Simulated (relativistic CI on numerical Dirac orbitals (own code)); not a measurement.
# Ra62+: q coefficients and field-shift factors

Method of calculation: Dirac-Coulomb-Breit CI, orbitals from a KLI potential per configuration, derivatives by finite differences, unscaled Slater integrals, QED left out (own radial code, finite nucleus).

Configuration list (outside the closed core [Ne]): 3s²3p⁶3d⁸, 3s²3p⁵3d⁹, 3s²3p⁴3d¹⁰, 3s3p⁶3d⁹, 3p⁶3d¹⁰, 3s3p⁵3d¹⁰, 3s²3p⁶3d⁷4s, 3s²3p⁶3d⁷4p. Levels of other configurations are missing.

With x = (α/α₀)² − 1 an excitation energy changes as ω = ω₀ + qx; K = 2q/ω₀ is the relative enhancement. Terms are leading LS components, so labels can repeat. The field-shift factor is F = δν/δ⟨r²⟩ for the transition from the lowest level.

Lowest level 3s²3p⁶3d⁸ ³F4.

```csv
Level,ω₀ (cm⁻¹),q (cm⁻¹),K,F (GHz/fm²)
3s²3p⁶3d⁸ ¹D2,93015,8668,0.186,0.267
3s²3p⁶3d⁸ ¹S0,303167,32850,0.217,4.1
3s²3p⁶3d⁸ ³F3,1224672,1.285e+06,2.1,71.2
3s²3p⁶3d⁸ ³P2,1323105,1.29e+06,1.95,71.7
3s²3p⁶3d⁸ ¹G4,1370037,1.271e+06,1.86,72.6
3s²3p⁶3d⁸ ³P1,1380234,1.303e+06,1.89,73.1
3s²3p⁶3d⁸ ³F2,2521637,2.571e+06,2.04,142
3s²3p⁶3d⁸ ³P0,2771112,2.587e+06,1.87,145
3s²3p⁵3d⁹ ³F°4,4949755,1.537e+06,0.621,156
3s²3p⁵3d⁹ ¹D°2,5054263,1.553e+06,0.615,155
3s²3p⁵3d⁹ ³D°3,5219224,1.567e+06,0.6,160
3s²3p⁵3d⁹ ¹P°1,5329960,1.576e+06,0.591,141
3s²3p⁵3d⁹ ³D°2,6331988,2.829e+06,0.893,228
3s²3p⁵3d⁹ ³P°0,6412888,2.846e+06,0.888,226
3s²3p⁵3d⁹ ³F°3,6425442,2.828e+06,0.88,223
3s²3p⁵3d⁹ ³P°1,6425959,2.834e+06,0.882,226
3s²3p⁴3d¹⁰ ³P2,10230945,3.114e+06,0.609,241
3s²3p⁴3d¹⁰ ¹S0,10448851,3.116e+06,0.596,290
3s²3p⁵3d⁹ ³P°2,11150005,9.726e+06,1.74,-2670
3s²3p⁵3d⁹ ³F°3,11214833,9.71e+06,1.73,-2660
3s²3p⁵3d⁹ ³F°2,12215497,1.097e+07,1.8,-2590
3s²3p⁵3d⁹ ³D°1,12553759,1.105e+07,1.76,-2630
3s3p⁶3d⁹ ³D3,13703110,1.043e+07,1.52,-28700
```

At this charge energies of transitions that change n are usually good to better than 1 %, and those within a shell (Δn = 0) to a few per cent.
